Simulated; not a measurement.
The einsteinium ion Es60+, configuration [Kr] 4d3 (the NIST ground configuration).

Calculated with a radial shooting solver on a logarithmic mesh with Libxc functionals: scalar-relativistic Kohn-Sham, PBEsol, spin-polarised, spherical densities, finite nucleus; open shells are filled with parallel spins first (spin-orbit coupling, left out, can overturn this in heavy ions); Fermi nuclear charge, rms radius 5.85 fm (estimated from 0.836 A^(1/3) + 0.57 fm).

Energy parts (eV):
| part | energy |
|---|---|
| total | -840238.47 |
| kinetic | 1037193.91 |
| electron-nucleus | -2016352.47 |
| Hartree | 149496.17 |
| exchange-correlation | -10576.06 |

Orbitals (lengths in bohr, moments of r in powers of bohr; <r^-3> diverges for s and p1/2):
orbital,occ.,eigenvalue (eV),<r^2>,<r^-3>,<r>
1s up,1,-142424.4,0.0002115,-,0.01220
1s down,1,-142424.3,0.0002115,-,0.01220
2s up,1,-30212.97,0.003122,-,0.05113
2s down,1,-30207.89,0.003122,-,0.05112
2p up,3,-25073.76,0.002911,65390,0.04869
2p down,3,-25069.23,0.002910,65410,0.04868
3s up,1,-10261.48,0.01961,-,0.1308
3s down,1,-10258.50,0.01960,-,0.1308
3p up,3,-8844.766,0.02147,16860,0.1360
3p down,3,-8841.457,0.02145,16870,0.1360
3d up,5,-7786.036,0.01780,1749,0.1237
3d down,5,-7781.417,0.01779,1749,0.1237
4s up,1,-4811.521,0.07767,-,0.2626
4s down,1,-4798.456,0.07768,-,0.2626
4p up,3,-4293.775,0.08755,5803,0.2780
4p down,3,-4280.918,0.08763,5796,0.2781
4d up,3,-3872.786,0.08706,597.3,0.2758
4d down,0,-3859.863,0.08715,597.1,0.2760

The highest occupied level is 4d up at -3872.8 eV. The density falls to 0.001 e/bohr^3 at r = 0.76 bohr. For comparison, the ionisation energy in NIST's Atomic Spectra Database is 3947 eV (theoretical). In exact Kohn-Sham theory the highest level is minus the ionisation energy, but local and semilocal functionals leave it too shallow, through self-interaction and a potential that decays too fast; potentials with the right tail come closer.

Run time: the run behind this needed 0.18 s of wall time on one thread (processor not recorded).
